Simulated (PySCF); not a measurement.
## Electronic structure of Cm⁵⁴⁺ (curium, charge +54) at the UHF level

Configuration: [Kr] 4d6, high-spin 5D determinant. Calculation: PySCF 2.14, in an uncontracted even-tempered set (17 s from 7.7 bohr⁻², ratio 2.5; 11 p from 10 bohr⁻², ratio 2.5; 8 d from 10 bohr⁻², ratio 2.5; 4 f from 45 bohr⁻², ratio 2.7; 3 g from 67 bohr⁻², ratio 2.7); the non-relativistic Hamiltonian (point nucleus).

| Property | Result |
| --- | --- |
| Total energy | -26236.332913 hartree |
| One-electron energy | -31176.7799 hartree |
| Hartree (Coulomb) energy | 5288.1085 hartree |
| Exchange energy | -347.6616 hartree |
| Kinetic energy | 26244.65004 hartree |
| ⟨S²⟩ | 6.0002 |
| ⟨L²⟩ | 6.002 |
| Sum of ⟨r⟩ | 7.362 bohr |
| Sum of ⟨r²⟩ | 1.973 bohr² |
| Traceless quadrupole moment −½Σ⟨3z² − r²⟩ along its main axis | 0.0290 e·bohr² |
| Density at the nucleus (Gaussians lack the cusp) | 631000 bohr⁻³ |
| Spin density at the nucleus | -2.23 bohr⁻³ |

| shell | electrons | mean orbital energy (hartree) | spread (hartree) | rms radius, mean of both spins (bohr) |
| --- | --- | --- | --- | --- |
| 1s α | 1 | -4163.18855 | 0 | 0.0182 |
| 1s β | 1 | -4163.16853 | 0 | 0.0182 |
| 2s α | 1 | -820.76618 | 0 | 0.0712 |
| 2s β | 1 | -820.24519 | 0 | 0.0712 |
| 2p α | 3 | -797.81609 | 0.12798 | 0.0610 |
| 2p β | 3 | -797.29578 | 0.02806 | 0.0610 |
| 3s α | 1 | -285.73194 | 0 | 0.171 |
| 3s β | 1 | -285.43916 | 0 | 0.171 |
| 3p α | 3 | -274.71678 | 0.20072 | 0.163 |
| 3p β | 3 | -274.43966 | 0.12518 | 0.163 |
| 3d α | 5 | -254.77703 | 0.22495 | 0.142 |
| 3d β | 5 | -254.29266 | 0.30411 | 0.142 |
| 4s α | 1 | -135.83320 | 0 | 0.340 |
| 4s β | 1 | -134.75728 | 0 | 0.340 |
| 4p α | 3 | -130.72735 | 0.25014 | 0.336 |
| 4p β | 3 | -129.38365 | 0.15337 | 0.336 |
| 4d α | 5 | -121.50003 | 0.31931 | 0.320 |
| 4d β | 1 | -120.76957 | 0 | 0.320 |

A non-relativistic calculation at this Z misses sizeable relativistic shifts. Spin-orbit coupling is strong in this species (close to jj coupling), so the high-spin LS determinant is a model state, not a physical level.

Spin-orbit constants ζ (cm⁻¹) from the X2C one-electron operator on these orbitals (non-relativistic here): bare nucleus, nucleus screened by l(l+1)(2l+1)/3 electrons, and screened by the Breit-Pauli mean field of the electrons.

```tsv
shell	bare	screened nucleus	mean field
2p	13510000	13220000	13070000
3p	3027000	2964000	2925000
3d	713800	639400	628600
4p	986500	966000	953100
4d	221900	198800	195500
```

To first order the Landé constant is A = -48870 cm⁻¹, so the lowest level has J = 4 and lies 24.2 eV below the centre of the term. This holds in LS coupling only, and this species is close to jj coupling.
